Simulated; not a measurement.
Calculation: the program with PBE-D3(BJ)/def2-SVP. All species are isolated molecules in the gas phase.

Reference species: Si29H36 nanodot (neutral, multiplicity 1).

- dipole moment: 0.00 D
- HOMO: -6.21 eV
- LUMO: -2.43 eV
- vertical ionisation energy (Delta-SCF): 7.55 eV

After one change: the dipole moment is nearly the same; the HOMO goes up by 0.20 eV; the LUMO increases by 0.15 eV; the vertical ionisation energy (Delta-SCF) falls by 0.22 eV.

Question: What was changed between the two runs? The new species is one of these.
(A) Si29H35(CH3)1 nanodot, groups spread as far apart as possible
(B) Si29H32(CH3)4 nanodot, groups spread as far apart as possible
(C) Si29H30(CH3)6 nanodot, groups spread as far apart as possible

Answer: B, Si29H32(CH3)4 nanodot, groups spread as far apart as possible
